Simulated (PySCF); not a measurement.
PySCF job for In(H)2(F)(AsH3) (AsFH5In), SMILES [AsH3].[InH2][F] (of its parts, which are bonded in the computed structure), neutral, multiplicity 1, B3LYP-D3(BJ)/def2-SVP. Geometry optimised at B3LYP-D3(BJ)/def2-SVP. The structure was generated by enumeration; whether it is a known compound was not checked. The def2 effective core potentials stand for the cores of In; spin–orbit coupling is left out.

```python
import numpy as np
from pyscf import gto, scf, dft, df
from pyscf.hessian import thermo

mol = gto.M(
    atom='''
    In    0.21120460   -1.18328346    0.00000000
    H     0.73290381   -1.56275584    1.59744086
    H     0.73290381   -1.56275585   -1.59744086
    F    -1.69037009   -0.52387187   -0.00000000
    As    0.11894712    1.76921052    0.00000000
    H    -0.77900803    2.22279122    1.13063884
    H    -0.77900802    2.22279121   -1.13063885
    H     1.03125886    2.99171866   -0.00000000
    ''',
    basis='def2-SVP',
    ecp={'In': 'def2-svp'},
    charge=0,
    spin=0,
    max_memory=1600,
    verbose=3,
)
mf = dft.RKS(mol, xc='b3lyp').density_fit(auxbasis='def2-universal-jkfit')
mf.disp = 'd3bj'
mf.grids.level = 3
mf.conv_tol = 1e-11
mf.max_cycle = 100
mf.kernel()

# [left out here: the lines that compute and print the analytic Hessian (its translational invariance restored by hand, since the grid's response is missing), thermochemistry and intensities]
```

Log of the run:

```
converged SCF energy = -2528.61213871741

WARN: DFTD3 does not support analytical Hessian, using finite difference


WARN: Mole.unit (angstrom) is changed to Bohr

Mode                                 0                   1                   2
Irrep
Freq [cm^-1]                       96.1281            101.3832            136.8795
Reduced mass [au]                  12.9101             15.2195              1.0733
Force const [Dyne/A]                0.0703              0.0922              0.0118
Char temp [K]                     138.3069            145.8678            196.9391
Normal mode                   x     y     z       x     y     z       x     y     z
       0  In                -0.01 -0.01 -0.00   -0.00  0.06  0.00   -0.00 -0.00  0.01
       1   H                 0.03  0.04 -0.00    0.02  0.06 -0.00   -0.02  0.13  0.04
       2   H                 0.03  0.04  0.00    0.02  0.06  0.00    0.02 -0.13  0.04
       3   F                -0.05 -0.17  0.00   -0.05 -0.09 -0.00    0.00 -0.00 -0.06
       4  As                 0.03  0.06 -0.00    0.02 -0.07 -0.00   -0.00  0.00 -0.00
       5   H                 0.04  0.11 -0.00    0.05 -0.01  0.00    0.48 -0.01  0.39
       6   H                 0.04  0.11  0.00    0.05 -0.01 -0.00   -0.48  0.01  0.39
       7   H                 0.08  0.02  0.00    0.12 -0.14 -0.00   -0.00  0.00 -0.35
Mode                                 3                   4                   5
Irrep
Freq [cm^-1]                      207.2431            308.1725            316.0249
Reduced mass [au]                   1.0170              1.0964              1.0586
Force const [Dyne/A]                0.0257              0.0613              0.0623
Char temp [K]                     298.1767            443.3917            454.6895
Normal mode                   x     y     z       x     y     z       x     y     z
       0  In                -0.00  0.00 -0.00    0.01 -0.01 -0.00   -0.00  0.00 -0.01
       1   H                -0.15 -0.41 -0.05    0.03 -0.03 -0.01    0.28  0.46  0.01
       2   H                 0.15  0.41 -0.05    0.03 -0.03  0.01   -0.28 -0.46  0.01
       3   F                 0.00 -0.00  0.00    0.01  0.03  0.00    0.00 -0.00 -0.02
       4  As                 0.00 -0.00  0.01   -0.03 -0.00 -0.00   -0.00 -0.00  0.02
       5   H                 0.04  0.41 -0.12    0.20  0.43  0.01   -0.09  0.32 -0.18
       6   H                -0.04 -0.41 -0.12    0.20  0.43 -0.01    0.09 -0.32 -0.18
       7   H                 0.00 -0.00 -0.48    0.54 -0.42 -0.00    0.00 -0.00 -0.30
Mode                                 6                   7                   8
Irrep
Freq [cm^-1]                      412.4910            536.8853            552.3406
Reduced mass [au]                   1.1091              3.7272              1.0915
Force const [Dyne/A]                0.1112              0.6330              0.1962
Char temp [K]                     593.4827            772.4584            794.6951
Normal mode                   x     y     z       x     y     z       x     y     z
       0  In                -0.00  0.00 -0.02    0.03 -0.01 -0.00   -0.00  0.01  0.00
       1   H                -0.56  0.27  0.25   -0.32 -0.08  0.08   -0.16 -0.65 -0.09
       2   H                 0.56 -0.27  0.25   -0.32 -0.08 -0.08   -0.16 -0.65  0.09
       3   F                 0.00 -0.00  0.06   -0.18  0.04  0.00    0.04 -0.03 -0.00
       4  As                 0.00  0.00  0.00    0.00  0.01  0.00   -0.00  0.01 -0.00
       5   H                -0.03  0.04 -0.04    0.00 -0.02  0.01    0.00 -0.03  0.01
       6   H                 0.03 -0.04 -0.04    0.00 -0.02 -0.01    0.00 -0.03 -0.01
       7   H                -0.00  0.00 -0.05    0.01 -0.00 -0.00    0.03 -0.02  0.00
Mode                                 9                  10                  11
Irrep
Freq [cm^-1]                      586.9621            916.5774           1009.4795
Reduced mass [au]                   1.2419              1.0448              1.0155
Force const [Dyne/A]                0.2521              0.5172              0.6097
Char temp [K]                     844.5078           1318.7509           1452.4162
Normal mode                   x     y     z       x     y     z       x     y     z
       0  In                 0.00 -0.00  0.00    0.00  0.00  0.00   -0.00  0.00  0.00
       1   H                 0.57 -0.19 -0.20   -0.02 -0.05 -0.01    0.01 -0.00 -0.00
       2   H                 0.57 -0.19  0.20   -0.02 -0.05  0.01    0.01 -0.00  0.00
       3   F                -0.09  0.04 -0.00   -0.01  0.00 -0.00   -0.00 -0.00  0.00
       4  As                 0.00  0.00 -0.00    0.01 -0.02 -0.00   -0.01 -0.00  0.00
       5   H                -0.02 -0.03 -0.00   -0.09  0.50 -0.25    0.51  0.05  0.38
       6   H                -0.02 -0.03  0.00   -0.09  0.50  0.25    0.51  0.05 -0.38
       7   H                -0.02  0.02  0.00   -0.43  0.34  0.00   -0.32  0.25 -0.00
Mode                                12                  13                  14
Irrep
Freq [cm^-1]                     1014.4078           1796.9653           1807.7169
Reduced mass [au]                   1.0155              1.0097              1.0223
Force const [Dyne/A]                0.6157              1.9209              1.9683
Char temp [K]                    1459.5069           2585.4329           2600.9021
Normal mode                   x     y     z       x     y     z       x     y     z
       0  In                -0.00  0.00 -0.00    0.00 -0.00  0.00   -0.00  0.00  0.01
       1   H                -0.00  0.01  0.00   -0.19  0.13 -0.66   -0.22  0.16 -0.64
       2   H                 0.00 -0.01  0.00   -0.19  0.13  0.66    0.22 -0.16 -0.64
       3   F                 0.00 -0.00  0.00    0.00 -0.00 -0.00   -0.00  0.00  0.00
       4  As                -0.00 -0.00 -0.01   -0.00 -0.00 -0.00    0.00  0.00  0.00
       5   H                 0.24  0.42  0.03   -0.00 -0.00  0.00   -0.00 -0.00  0.00
       6   H                -0.24 -0.42  0.03   -0.00 -0.00 -0.00    0.00  0.00  0.00
       7   H                -0.00  0.00  0.71    0.01  0.00 -0.00   -0.00 -0.00 -0.00
Mode                                15                  16                  17
Irrep
Freq [cm^-1]                     2204.9343           2266.7940           2279.9623
Reduced mass [au]                   1.0194              1.0197              1.0226
Force const [Dyne/A]                2.9199              3.0870              3.1318
Char temp [K]                    3172.4096           3261.4119           3280.3582
Normal mode                   x     y     z       x     y     z       x     y     z
       0  In                -0.00  0.00 -0.00   -0.00 -0.00  0.00    0.00 -0.00  0.00
       1   H                 0.00 -0.00  0.00    0.00  0.00  0.00   -0.00 -0.00 -0.00
       2   H                 0.00 -0.00 -0.00    0.00  0.00 -0.00    0.00  0.00 -0.00
       3   F                -0.00 -0.00  0.00    0.00 -0.00 -0.00   -0.00 -0.00 -0.00
       4  As                -0.01 -0.01  0.00   -0.01  0.00 -0.00   -0.00  0.00  0.01
       5   H                -0.08  0.02  0.09    0.40 -0.19 -0.53    0.42 -0.20 -0.52
       6   H                -0.08  0.02 -0.09    0.40 -0.19  0.53   -0.42  0.20 -0.52
       7   H                 0.60  0.77 -0.00    0.09  0.14  0.00    0.00  0.00  0.01
temperature 298.1500 [K]
pressure 101325.00 [Pa]
Rotational constants [GHz] 7.06393 1.17053 1.03593
Symmetry number 1
Zero-point energy (ZPE) 0.03771 [Eh]   98999.045 [J/mol]
                           tot       elec      trans        rot        vib
Entropy [J/mol/K]       365.670      0.000    175.656    117.233     72.781
Cv [J/mol/K]             96.169      0.000     12.472     12.472     71.225
Cp [J/mol/K]            104.483      0.000     20.786     12.472     71.225
Internal energy [J/mol]                      3718.434   3718.434 110750.651
Internal energy [Eh]   -2528.56712  -2528.61214
Enthalpy [J/mol]                             6197.391   3718.434 110750.651
Enthalpy [Eh]          -2528.56618
Gibbs free energy [J/mol]                  -46174.346 -31234.715  89050.927
Gibbs free energy [Eh] -2528.60770
static polarisability / bohr^3: [[51.853 -1.708 -0.   ]
 [-1.707 77.453  0.   ]
 [-0.    -0.    60.943]]
largest difference of analytic and finite-field dipole derivatives / e: 0.0031799721233272127
mode   freq/cm-1   IR/(km/mol)   Raman/(A^4/amu)   depolarisation
   1       96.13         7.070             0.716            0.731
   2      101.38        28.675             0.723            0.357
   3      136.88         0.329             0.112            0.750
   4      207.24         0.004             5.203            0.750
   5      308.17         0.530             1.477            0.744
   6      316.02         0.002            13.852            0.750
   7      412.49        50.122            19.187            0.750
   8      536.89       117.690             8.908            0.163
   9      552.34       247.835            11.249            0.576
  10      586.96        47.698            16.889            0.715
  11      916.58        93.808            12.054            0.746
  12     1009.48        12.243            36.306            0.748
  13     1014.41        12.989            43.377            0.750
  14     1796.97        50.640           332.185            0.140
  15     1807.72       254.731            67.730            0.750
  16     2204.93       136.201           388.056            0.219
  17     2266.79        36.735           189.557            0.214
  18     2279.96        41.372           145.097            0.750
max |gradient| / (hartree/bohr): 0.00015225514810421461
APT charges: [ 1.3308 -0.3269 -0.3269 -0.7173  0.4869 -0.1247 -0.1247 -0.1972]
```

Self-consistency was reached.
